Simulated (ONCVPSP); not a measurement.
# Plane-wave convergence, ONCV potential for plutonium

| Quantity | Value |
| --- | --- |
| Element | plutonium (Pu) |
| Generator | ONCVPSP 4.0.1 |
| Type | optimised norm-conserving Vanderbilt (ONCV) |
| Functional | LDA (Perdew-Wang 92) |
| Relativity | scalar-relativistic |
| Frozen core | [Xe] 4f14 5d10 |
| Valence charge | 16 |
| Reference configuration | 5f6 6s2 6p6 7s1 7p1 |
| Partial waves | 6s+7s: rc 1.90 bohr, ncon 3, nbas 8, qcut 5.5 1/bohr, 2 projectors; 6p+7p: rc 3.05 bohr, ncon 4, nbas 7, qcut 4.3 1/bohr, 2 projectors; d scattering state at 0.32 Ha: rc 2.80 bohr, ncon 4, nbas 8, qcut 3.2 1/bohr, 2 projectors, debl 2.95 Ha; 5f: rc 1.65 bohr, ncon 4, nbas 9, qcut 9.9 1/bohr, 3 projectors, debl 2.4 Ha |
| Local potential | polynomial inside 1.45 bohr (lpopt 4, dvloc0 4 Ha) |
| Core correction | Teter function, parameters optimised by the program |

In the d channel the program set the typed energies aside and used 0.050, 3.000 Ha.

**Question.** For each optimised wave give the share of its norm inside rc, the residual kinetic energy above qcut (Ha) and the cutoffs (Ha) for errors of 10, 1, 0.1 and 0.01 mHa per electron.

**Answer.**

| wave | norm inside rc | residual KE | 10 mHa | 1 mHa | 0.1 mHa | 0.01 mHa |
| --- | --- | --- | --- | --- | --- | --- |
| 6s | 0.863 | 3.9e-05 | 9.4 | 12.0 | 14.2 | 50.2 |
| 7s | 0.046 | 1.6e-05 | 7.5 | 10.9 | 13.3 | 17.4 |
| 6p | 0.966 | 9.3e-08 | 4.1 | 5.5 | 6.6 | 7.6 |
| 7p | 0.052 | 5.8e-07 | 2.6 | 4.0 | 5.2 | 6.2 |
| d projector 1 | 0.086 | 1.4e-04 | 2.5 | 4.0 | 5.5 | 16.0 |
| d projector 2 | 0.191 | 6.6e-02 | 5.7 | 7.7 | 16.6 | 28.4 |
| 5f | 0.718 | 9.5e-06 | 34.0 | 40.0 | 44.5 | 49.3 |
| f projector 2 | 0.089 | 2.7e-05 | 33.8 | 40.9 | 46.0 | 61.8 |
| f projector 3 | 0.109 | 1.5e-04 | 37.5 | 44.4 | 50.2 | 83.9 |

The occupied waves need 40 Ha and 44 Ha for 1 and 0.1 mHa.

Run time: the ONCVPSP run behind this needed 12 s of wall time on one thread (processor not recorded).
